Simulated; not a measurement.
Results of a calculation; reference values are marked as such.
O I, 8 electrons, occupied as [He] 2s2 2p3 3p1 (not the ground configuration). Level of theory: non-relativistic Kohn-Sham, revPBE, spin-polarised, spherical densities, point nucleus; open shells are filled with parallel spins first (a radial shooting solver on a logarithmic mesh with Libxc functionals).

Normalised radial functions P(r) = r R(r), r in bohr:

r,2s up,2s down,3p up
0.008083,0.0809,0.0775,0.0002
0.01187,0.1152,0.1104,0.0004
0.01756,0.1627,0.1559,0.0008
0.02578,0.2232,0.2138,0.0017
0.03785,0.2960,0.2836,0.0036
0.05557,0.3730,0.3573,0.0072
0.08225,0.4339,0.4156,0.0142
0.1207,0.4364,0.4175,0.0265
0.1773,0.3265,0.3113,0.0466
0.2603,0.0567,0.0515,0.0756
0.3852,-0.3681,-0.3564,0.1102
0.5655,-0.7951,-0.7659,0.1355
0.8302,-0.9990,-0.9748,0.1269
1.219,-0.8398,-0.8410,0.0606
1.79,-0.4582,-0.4859,-0.0652
2.648,-0.1428,-0.1700,-0.2242
3.888,-0.0223,-0.0320,-0.3711
5.709,-0.0014,-0.0023,-0.4323
8.381,0.0000,0.0000,-0.2852
12.4,0.0000,0.0000,-0.1037
18.21,0.0000,0.0000,-0.0180

2s up: eigenvalue -36.424 eV, 1 radial node at r = 0.276 bohr, <r> = 1.07 bohr, 90 % of the charge inside 1.70 bohr. 2s down: eigenvalue -30.467 eV, 1 radial node at r = 0.275 bohr, <r> = 1.11 bohr, 90 % of the charge inside 1.78 bohr. 3p up: eigenvalue -1.599 eV, 1 radial node at r = 1.49 bohr, <r> = 6.19 bohr, 90 % of the charge inside 9.34 bohr.

Cost: the calculation behind this took 0.06 s on one thread (processor not recorded).
